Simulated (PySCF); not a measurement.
Isomers of C6H9FOSi. Method used: PySCF, PBE0-D3(BJ)/def2-SVP geometry optimisation, gas phase. One conformer each; no zero-point energy, no entropy. No frequencies were run at this level. Point groups hold within 0.08 Å.

Question: Order them by energy at this level, lowest first, and give relative energies in kcal/mol.
A. `[CH3:1][SiH:2]([CH3:3])[c:4]1[o:5][cH:6][cH:7][c:8]1[F:9]` with C1–Si2–C4–O5 60°
B. `[CH3:1][C:2]#[C:3][Si@@H:4]1[O:5][CH2:6][CH2:7][C@@H:8]1[F:9]` with C3–Si4–O5–C6 -116°, Si4–O5–C6–C7 -26°, O5–C6–C7–C8 43°, C6–C7–C8–F9 77°
C. `[CH2:1]=[CH:2][Si@@H:3]([C:4]#[C:5][CH2:6][F:7])[O:8][CH3:9]` with C1–C2–Si3–C4 119°, C2–Si3–O8–C9 -173°
D. `[CH3:1][C:2]#[C:3][Si@@H:4]1[O:5][CH2:6][CH2:7][C@H:8]1[F:9]` with C3–Si4–O5–C6 -114°, Si4–O5–C6–C7 21°, O5–C6–C7–C8 -41°, C6–C7–C8–F9 -75°
E. `[CH:1]#[C:2][C@@H:3]1[CH2:4][O:5][CH2:6][C@@H:7]([F:8])[SiH2:9]1` with C2–C3–C4–O5 176°, C3–C4–O5–C6 75°, C4–O5–C6–C7 -70°, O5–C6–C7–F8 -66°

Answer: A (0.0), D (13.8), B (14.6), C (41.3), E (56.2).

As drawn, the lowest has an aromatic ring, which the highest lacks; the highest has a C≡C bond, which the lowest lacks. Neighbours under 2.5 kcal/mol apart (CC#C[Si@@H]1OCC[C@H]1F and CC#C[Si@@H]1OCC[C@@H]1F) can change places with a better method, another conformer or zero-point energy. CC#C[Si@@H]1OCC[C@H]1F and CC#C[Si@@H]1OCC[C@@H]1F are stereoisomers, 0.8 kcal/mol apart in the conformers taken.

| SMILES | E (Eh) | E rel (kcal/mol) | dipole (D) | point group | A, B, C (MHz) |
| --- | --- | --- | --- | --- | --- |
| C[SiH](C)c1occc1F | -697.65517 | 0.0 | 0.83 | C1 | 2117, 1072, 773.0 |
| CC#C[Si@@H]1OCC[C@H]1F | -697.63310 | 13.8 | 3.31 | C1 | 2648, 720.7, 672.7 |
| CC#C[Si@@H]1OCC[C@@H]1F | -697.63185 | 14.6 | 0.98 | C1 | 2646, 783.6, 692.5 |
| C=C[Si@@H](C#CCF)OC | -697.58934 | 41.3 | 1.42 | C1 | 1845, 627.7, 488.1 |
| C#C[C@@H]1COC[C@@H](F)[SiH2]1 | -697.56566 | 56.2 | 2.01 | C1 | 2472, 992.0, 804.5 |

Question: How do the relative energies change in single points at HF/pcSseg-1 (no added dispersion term) on the same geometries?

Answer: 
```json
{"SMILES": "C[SiH](C)c1occc1F", "PBE0-D3(BJ)/def2-SVP (kcal/mol)": "0.0", "HF/pcSseg-1 (kcal/mol)": "4.0", "shift": "+4.0"}
{"SMILES": "CC#C[Si@@H]1OCC[C@H]1F", "PBE0-D3(BJ)/def2-SVP (kcal/mol)": "13.8", "HF/pcSseg-1 (kcal/mol)": "0.0", "shift": "-13.8"}
{"SMILES": "CC#C[Si@@H]1OCC[C@@H]1F", "PBE0-D3(BJ)/def2-SVP (kcal/mol)": "14.6", "HF/pcSseg-1 (kcal/mol)": "0.9", "shift": "-13.7"}
{"SMILES": "C=C[Si@@H](C#CCF)OC", "PBE0-D3(BJ)/def2-SVP (kcal/mol)": "41.3", "HF/pcSseg-1 (kcal/mol)": "15.4", "shift": "-25.9"}
{"SMILES": "C#C[C@@H]1COC[C@@H](F)[SiH2]1", "PBE0-D3(BJ)/def2-SVP (kcal/mol)": "56.2", "HF/pcSseg-1 (kcal/mol)": "48.2", "shift": "-8.0"}
```

Each column counts from its own lowest isomer. CC#C[Si@@H]1OCC[C@H]1F becomes the lowest; the largest shift is 25.9 kcal/mol.

Wall times with 18 atoms in the input: HF/pcSseg-1 NMR shielding (5 runs), 17 to 36 s each; PBE0-D3(BJ)/def2-SVP geometry optimisation (5 runs), 2.1 to 5 min each. They ran on one thread of AMD EPYC 7R43 or Arm Neoverse N1. Each time covers all that its run computed. The hosts were shared with other jobs, which can slow a run.
